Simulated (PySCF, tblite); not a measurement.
Isomers of C6H11PSi. Level: GFN2-xTB in tblite, geometry and Hessian alike; calculated harmonic values, unscaled, isolated species. Against measured fundamentals such values can be off by several per cent, at times by over 20. Modes of hydrogen on phosphorus and silicon can be 10 to 20 % off. One conformer each.

Electronic energies: PBE0/pcSseg-1 single points on the GFN2-xTB geometries (PySCF, gas phase).

```tsv
SMILES	electronic energy, lowest = 0 (kcal/mol)
C[SiH2]P1C=CCC=C1	0.0
Cc1cc([SiH3])c(C)[pH]1	6.4
C#C/P=C/[Si](C)(C)C	24.0
[SiH3]CP1C=CCC=C1	12.1
C#CP(C=C)[SiH](C)C	29.7
C=CC1=C(C)P1C[SiH3]	37.4
C[Si@@H](P)C#CC1CC1	26.1
Cc1[pH]cc([SiH3])c1C	6.0
```

Problem. How do GFN2-xTB zero-point energies change the relative energies?

Solution. 
| SMILES | ZPE (kcal/mol) | of it from modes above 1550 cm⁻¹ | electronic (kcal/mol) | with ZPE, lowest = 0 (kcal/mol) | lowest mode (cm⁻¹) | rings |
| --- | --- | --- | --- | --- | --- | --- |
| C[SiH2]P1C=CCC=C1 | 91.4 | 49.8 | 0.0 | 0.0 | 31 | 1 |
| Cc1[pH]cc([SiH3])c1C | 88.6 | 45.4 | 6.0 | 3.3 | 40 | 1 |
| Cc1cc([SiH3])c(C)[pH]1 | 88.4 | 45.3 | 6.4 | 3.5 | 43 | 1 |
| [SiH3]CP1C=CCC=C1 | 89.8 | 48.6 | 12.1 | 10.5 | 30 | 1 |
| C#C/P=C/[Si](C)(C)C | 91.3 | 51.4 | 24.0 | 23.9 | 17i | 0 |
| C[Si@@H](P)C#CC1CC1 | 89.9 | 48.2 | 26.1 | 24.6 | 9i | 1 |
| C#CP(C=C)[SiH](C)C | 89.7 | 52.6 | 29.7 | 28.0 | 26 | 0 |
| C=CC1=C(C)P1C[SiH3] | 88.0 | 49.1 | 37.4 | 34.0 | 25 | 1 |

The zero-point energies span 3.4 kcal/mol, from `C=CC1=C(C)P1C[SiH3]` to `C[SiH2]P1C=CCC=C1`. Slightly imaginary modes are left out of the zero-point energy: `C#C/P=C/[Si](C)(C)C` 17.3i cm⁻¹ and `C[Si@@H](P)C#CC1CC1` 8.8i cm⁻¹. The order is unchanged.

Problem. And how do the electronic energies of GFN2-xTB itself compare?

Solution. `C[SiH2]P1C=CCC=C1` 11.3; `Cc1[pH]cc([SiH3])c1C` 0.0; `Cc1cc([SiH3])c(C)[pH]1` 0.8; `[SiH3]CP1C=CCC=C1` 13.5; `C#C/P=C/[Si](C)(C)C` 66.7; `C[Si@@H](P)C#CC1CC1` 38.1; `C#CP(C=C)[SiH](C)C` 55.9; `C=CC1=C(C)P1C[SiH3]` 43.9 kcal/mol, lowest = 0. Against the energies above, taken from the same isomer `C[SiH2]P1C=CCC=C1`, the largest difference is 31.4 kcal/mol.

Problem. What do entropy and thermal enthalpy add at 298.15 K and 1 bar (rigid rotor, harmonic oscillator, one conformer each)?

Solution. 
| SMILES | point group | symmetry number | S (cal/(mol K)) | H − H(0) (kcal/mol) | ZPE + H − H(0) − TS (kcal/mol) |
| --- | --- | --- | --- | --- | --- |
| C[SiH2]P1C=CCC=C1 | C1 | 1 | 102.8 | 7.25 | 68.0 |
| C#CP(C=C)[SiH](C)C | C1 | 1 | 114.1 | 8.80 | 64.5 |
| C=CC1=C(C)P1C[SiH3] | C1 | 1 | 110.4 | 8.13 | 63.2 |

Not tabulated: `Cc1[pH]cc([SiH3])c1C` (point group not settled); `Cc1cc([SiH3])c(C)[pH]1` (point group not settled); `[SiH3]CP1C=CCC=C1` (point group not settled); `C#C/P=C/[Si](C)(C)C` (lowest mode only 17i cm⁻¹); `C[Si@@H](P)C#CC1CC1` (lowest mode only 9i cm⁻¹).

Wall time of the runs with 19 atoms in the input, where recorded: PBE0/pcSseg-1 NMR shielding in PySCF (8 runs), 44 s to 2.1 min each. They ran on one thread of various Arm Neoverse and Intel Xeon processors (where recorded). Each time covers all that its run computed. Some hosts were shared with other jobs.
